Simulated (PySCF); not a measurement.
C₃H₁₂InN, triplet, at the geometry of the source list (a higher spin typed on purpose: for a closed-shell molecule this is an excited state) (core potentials on In); DF-HF/def2-SV(P) (PySCF).

PySCF was given this input:
```python
from pyscf import gto, scf

mol = gto.Mole()
mol.atom = '''
    In   -0.36000000    0.18810000    0.29800000
    C     0.12560000    2.32290000   -0.14480000
    H     0.98950000    2.39300000   -0.80540000
    H     0.35610000    2.86060000    0.77390000
    H    -0.71390000    2.82020000   -0.62830000
    C     0.44670000   -0.74900000    2.15760000
    H     0.91170000   -0.00080000    2.79870000
    H     1.19310000   -1.50580000    1.91710000
    H    -0.35250000   -1.22910000    2.72050000
    C    -2.04650000   -0.80280000   -0.78000000
    H    -2.80280000   -0.07210000   -1.06270000
    H    -2.51910000   -1.55460000   -0.14920000
    H    -1.69210000   -1.29230000   -1.68690000
    N     1.42470000   -0.74480000   -1.19300000
    H     1.55370000   -1.73630000   -1.01910000
    H     2.30870000   -0.27480000   -1.02700000
    H     1.17710000   -0.62230000   -2.16950000
'''
mol.basis = 'def2-sv(p)'
mol.ecp = {'In': 'def2-sv(p)'}
mol.spin = 2
mol.verbose = 4
mol.build()

mf = scf.UHF(mol)
mf.diis_space = 2
mf = mf.density_fit(auxbasis='def2-universal-jkfit')
mf.kernel()
mf.analyze()
```

Question: What does PySCF print? Leave out banner, timings and long lists.

Answer: 
```
PySCF version 2.14.0

[INPUT] verbose = 4
[INPUT] num. atoms = 17
[INPUT] num. electrons = 58
[INPUT] charge = 0
[INPUT] spin (= nelec alpha-beta = 2S) = 2
[INPUT] symmetry False subgroup None
[INPUT] Mole.unit = angstrom
[INPUT] Symbol           X                Y                Z      unit          X                Y                Z       unit  Magmom
[...]
nuclear repulsion = 278.117505414028
number of shells = 58
number of NR pGTOs = 205
number of NR cGTOs = 106
basis = def2-sv(p)
ecp = {'In': 'def2-sv(p)'}

******** <class 'pyscf.df.df_jk.DFUHF'> ********
method = DFUHF
initial guess = minao
damping factor = 0
level_shift factor = 0
DIIS = <class 'pyscf.scf.diis.CDIIS'>
diis_start_cycle = 1
diis_space = 2
diis_damp = 0
SCF conv_tol = 1e-09
SCF conv_tol_grad = None
SCF max_cycles = 50
direct_scf = False
number electrons alpha = 30  beta = 28
Set gradient conv threshold to 3.16228e-05
******** <class 'pyscf.df.df.DF'> ********
auxbasis = def2-universal-jkfit
init E= -342.118877100075

cycle= 1 E= -363.022754453619  delta_E= -20.9  |g|= 1.19  |ddm|= 8.79

cycle= 2 E= -363.699241913297  delta_E= -0.676  |g|= 0.622  |ddm|= 3.93
cycle= 3 E= -363.852809550611  delta_E= -0.154  |g|= 0.0661  |ddm|= 1.21
cycle= 4 E= -363.859451513836  delta_E= -0.00664  |g|= 0.0313  |ddm|= 0.368
cycle= 5 E= -363.86199495153  delta_E= -0.00254  |g|= 0.0151  |ddm|= 0.262
cycle= 6 E= -363.862713746899  delta_E= -0.000719  |g|= 0.00778  |ddm|= 0.133
cycle= 7 E= -363.862918800068  delta_E= -0.000205  |g|= 0.00574  |ddm|= 0.0582
cycle= 8 E= -363.86299418543  delta_E= -7.54e-05  |g|= 0.00448  |ddm|= 0.0263
cycle= 9 E= -363.863079371246  delta_E= -8.52e-05  |g|= 0.0042  |ddm|= 0.0296
cycle= 10 E= -363.863146260508  delta_E= -6.69e-05  |g|= 0.00393  |ddm|= 0.0221
cycle= 11 E= -363.863255670915  delta_E= -0.000109  |g|= 0.00401  |ddm|= 0.0337
cycle= 12 E= -363.863241984251  delta_E= 1.37e-05  |g|= 0.00395  |ddm|= 0.00474
cycle= 13 E= -363.863300427323  delta_E= -5.84e-05  |g|= 0.00402  |ddm|= 0.0159
cycle= 14 E= -363.863151774047  delta_E= 0.000149  |g|= 0.0038  |ddm|= 0.0388
cycle= 15 E= -363.86281315192  delta_E= 0.000339  |g|= 0.00303  |ddm|= 0.0998
cycle= 16 E= -363.862537026318  delta_E= 0.000276  |g|= 0.00231  |ddm|= 0.132
cycle= 17 E= -363.862547407148  delta_E= -1.04e-05  |g|= 0.00162  |ddm|= 0.0168
cycle= 18 E= -363.862559510554  delta_E= -1.21e-05  |g|= 0.00138  |ddm|= 0.0189
cycle= 19 E= -363.862567828219  delta_E= -8.32e-06  |g|= 0.0013  |ddm|= 0.0103
[...]
SCF not converged.
Total Energy =                        -363.862521331055916
[...]
spin_pop of  1 C 3dx2-y2    0.00017
spin_pop of  2 H 1s       -0.00200
spin_pop of  2 H 2s        0.00018
spin_pop of  3 H 1s       -0.03079
spin_pop of  3 H 2s        0.00689
spin_pop of  4 H 1s       -0.01602
spin_pop of  4 H 2s        0.00178
spin_pop of  5 C 1s       -0.00000
spin_pop of  5 C 2s        0.10979
spin_pop of  5 C 3s        0.00240
spin_pop of  5 C 2px       0.08877
spin_pop of  5 C 2py       0.12038
spin_pop of  5 C 2pz       0.39865
spin_pop of  5 C 3px       0.00663
spin_pop of  5 C 3py       0.00282
spin_pop of  5 C 3pz       0.01131
spin_pop of  5 C 3dxy      0.00002
spin_pop of  5 C 3dyz     -0.00022
spin_pop of  5 C 3dz^2     0.00078
spin_pop of  5 C 3dxz      0.00002
spin_pop of  5 C 3dx2-y2    0.00007
spin_pop of  6 H 1s       -0.03088
spin_pop of  6 H 2s        0.00383
spin_pop of  7 H 1s        0.00169
spin_pop of  7 H 2s        0.00039
spin_pop of  8 H 1s       -0.02007
spin_pop of  8 H 2s        0.00649
spin_pop of  9 C 1s        0.00000
spin_pop of  9 C 2s        0.00527
spin_pop of  9 C 3s        0.00009
spin_pop of  9 C 2px      -0.00441
spin_pop of  9 C 2py      -0.00888
spin_pop of  9 C 2pz      -0.01567
spin_pop of  9 C 3px       0.01418
spin_pop of  9 C 3py      -0.00006
spin_pop of  9 C 3pz       0.00123
spin_pop of  9 C 3dxy      0.00003
spin_pop of  9 C 3dyz      0.00013
spin_pop of  9 C 3dz^2     0.00019
spin_pop of  9 C 3dxz     -0.00001
spin_pop of  9 C 3dx2-y2    0.00033
spin_pop of  10 H 1s        0.00056
spin_pop of  10 H 2s        0.00111
spin_pop of  11 H 1s        0.00132
spin_pop of  11 H 2s        0.00041
spin_pop of  12 H 1s        0.01397
spin_pop of  12 H 2s        0.00015
spin_pop of  13 N 1s        0.00000
spin_pop of  13 N 2s       -0.00427
spin_pop of  13 N 3s        0.00329
spin_pop of  13 N 2px      -0.00415
spin_pop of  13 N 2py      -0.00171
spin_pop of  13 N 2pz      -0.00252
spin_pop of  13 N 3px       0.00715
spin_pop of  13 N 3py       0.00167
spin_pop of  13 N 3pz       0.00451
spin_pop of  13 N 3dxy      0.00006
spin_pop of  13 N 3dyz      0.00000
spin_pop of  13 N 3dz^2     0.00001
spin_pop of  13 N 3dxz      0.00020
spin_pop of  13 N 3dx2-y2    0.00008
spin_pop of  14 H 1s        0.00221
spin_pop of  14 H 2s        0.00195
spin_pop of  15 H 1s        0.00285
spin_pop of  15 H 2s        0.00010
spin_pop of  16 H 1s        0.00196
spin_pop of  16 H 2s        0.00271
In total            30.00000 | 28.00000
Dipole moment(X, Y, Z, Debye):  7.27311, -1.91314, -3.25690
```

Convergence was not reached.
